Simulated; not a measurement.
Reactions of FH$_{6}$NSSi$_{2}$ (`N[SiH2][SiH](F)S`).

Computed with an electronic-structure code on PBE0-D4/def2-TZVP structures; ΔE is electronic, products minus reactants. CCSD(T)/CBS is the MP2 limit (def2-TZVPP, def2-QZVPP) plus CCSD(T) − MP2 in def2-TZVPP, frozen cores. This one scheme is used for every species, atoms too. Functionals use def2-TZVPP. No spin–orbit coupling; open shells (•) take unrestricted orbitals. Spin–orbit coupling would lower the free atoms: a little for F, S, Si. Bonds to Br, Ge are less sure, by a few kJ/mol each and by 10 to 20 or more in all where they break to atoms, as the def2 sets lack core-valence functions. Scalar relativity is left out up to krypton. Each species was taken in one conformer, which may not be the lowest.

```csv
reaction,PBE0-D4 (kcal/mol)
`N[SiH2][SiH](F)S` + GeH₄ → `F[SiH](S)[GeH3]` + `N[SiH3]`,-2.4
`N[SiH2][SiH](F)S` → `F[SiH]S`• + `N[SiH2]`•,75.4
`N[SiH2][SiH](F)S` + `C[SiH](F)S` → `F[SiH](S)S` + `C[SiH](F)[SiH2]N`,4.5
`N[SiH2][SiH](F)S` + HBr → `N[SiH2][SiH](F)Br` + H₂S,-6.8
`N[SiH2][SiH](F)S` + BH₃ → `B[SiH](F)[SiH2]N` + H₂S,19.9
`N[SiH2][SiH](F)S` → F• + 6 H• + N• + S• + 2 Si•,861.8
`N[SiH2][SiH](F)S` + `N=C([SiH3])[SiH3]` → `N[SiH2][SiH](F)[SiH3]` + `N=C([SiH3])S`,16.1
`N[SiH2][SiH](F)S` + H₂O → `N[SiH2][SiH](O)S` + H–F,10.0
`N[SiH2][SiH](F)S` + CH₃SH → `CS[SiH](F)S` + `N[SiH3]`,-14.8
`N[SiH2][SiH](F)S` → `N[SiH2]S[SiH2]F`,-17.4
```

Task: Give the CCSD(T)/CBS values in the same order. (Best estimate.)

Result: Computed: -4.0, 79.3, 4.0, -8.2, 21.1, 872.1, 18.8, 10.1, -17.1, -19.8 kcal/mol.

Largest T1 diagnostic: 0.015, for `N[SiH2]`•.

Wall-clock times of runs on species here (2 to 13 atoms): PBE0-D4/def2-TZVPP single point (23 runs), 0.15 to 5.5 s each; PBE0-D4/def2-TZVP vibrational analysis (16 runs), 0.8 s to 3.5 min each; MP2/def2-QZVPP single point (15 runs), 4.6 to 38 s each; CCSD(T)/def2-TZVPP single point (23 runs), 0.25 s to 9.1 min each. They ran on 2 to 4 threads of various AMD EPYC, Arm Neoverse and Intel Xeon processors (where recorded). Some hosts were shared, so the times are rough. The program was a development build.
